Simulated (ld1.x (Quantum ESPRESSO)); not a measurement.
# cobalt (Co) PAW: all-electron and pseudo phase curves

ld1.x (Quantum ESPRESSO) 7.5 input, shortened:

```
&input
   title='Co', zed=27., rel=2, dft='BLYP', iswitch=3,
   config='[Ar] 3d7 4s0 4p0', rel_dist='average'
 /
 &inputp
   pseudotype=3, lpaw=.true., tm=.true., lloc=-1, rcloc=0.85,
   nlcc=.true., new_core_ps=.true.,
   which_augfun='GAUSS', rmatch_augfun=0.85
 /
6
4S  1  0   0.00   0.00  1.70  1.80  0.0
4S  1  0   0.00  -1.20  1.70  1.80  0.0
4P  2  1   0.00   0.00  1.85  2.55  0.0
4P  2  1   0.00   1.45  1.85  2.55  0.0
3D  3  2   7.00   0.00  0.80  1.05  0.0
3D  3  2   0.00  -0.75  0.80  1.05  0.0
 &test
   configts(1)='3d7 4s0 4p0'
 /
```

Open shells are filled in proportion to 2j + 1 (rel_dist='average').

The phase is arctan(r·u′/u) with u = r·R(r), unwrapped; energies in Ry, scanned from -4 to 5 Ry. A pole is an energy at which the radial function vanishes at the test radius. The pseudo phase is shifted by a multiple of π to meet the all-electron one at the reference energy, and phase errors are pseudo minus all-electron; the curves can meet again beyond the range given. Levels narrower than the energy grid can be missing from the lists of poles.

```
channel  radius (bohr)  reference energy (Ry)  poles, all-electron  poles, pseudo  unbroken range about the reference energy with phases within 0.05 rad  phase error 1 Ry above the reference energy (rad)
      s           2.75                  -1.56                -0.38          -0.39                                                              below 2.2                                             -0.001
   p1/2           2.75                  -1.11                 0.54           0.54                                                              below 3.6                                             -0.000
   p3/2           2.75                  -1.10                 0.59           0.59                                                              below 3.6                                             -0.000
   d3/2           2.75                  -2.00          -1.93, 2.26    -1.93, 2.26                                                        the whole range                                             +0.000
   d5/2           2.75                  -1.99          -1.92, 2.27    -1.92, 2.27                                                        the whole range                                             -0.000
```

The ghost test of this file was not conclusive.

Phases in the p3/2 channel:

| E (Ry) | all-electron | pseudo |
| --- | --- | --- |
| -4.00 | 1.336 | 1.336 |
| -3.76 | 1.323 | 1.323 |
| -3.52 | 1.308 | 1.308 |
| -3.28 | 1.290 | 1.290 |
| -3.04 | 1.268 | 1.268 |
| -2.80 | 1.240 | 1.240 |
| -2.56 | 1.204 | 1.203 |
| -2.32 | 1.154 | 1.154 |
| -2.08 | 1.083 | 1.083 |
| -1.84 | 0.971 | 0.971 |
| -1.60 | 0.777 | 0.777 |
| -1.36 | 0.401 | 0.401 |
| -1.12 | -0.244 | -0.244 |
| -0.88 | -0.827 | -0.827 |
| -0.64 | -1.141 | -1.142 |
| -0.40 | -1.309 | -1.309 |
| -0.16 | -1.409 | -1.410 |
| 0.08 | -1.477 | -1.477 |
| 0.32 | -1.527 | -1.527 |
| 0.56 | -1.567 | -1.567 |
| 0.80 | -1.601 | -1.601 |
| 1.04 | -1.631 | -1.631 |
| 1.28 | -1.659 | -1.659 |
| 1.52 | -1.688 | -1.688 |
| 1.76 | -1.718 | -1.718 |
| 2.00 | -1.751 | -1.751 |
| 2.24 | -1.791 | -1.791 |
| 2.48 | -1.840 | -1.841 |
| 2.72 | -1.906 | -1.908 |
| 2.96 | -2.002 | -2.006 |
| 3.20 | -2.155 | -2.165 |
| 3.44 | -2.431 | -2.457 |
| 3.68 | -2.937 | -2.997 |
| 3.92 | -3.574 | -3.642 |
| 4.16 | -4.001 | -4.049 |
| 4.40 | -4.229 | -4.262 |
| 4.64 | -4.359 | -4.384 |
| 4.88 | -4.441 | -4.462 |

Time and hardware: the run behind this took 4.3 s of wall time on one thread (processor not recorded).
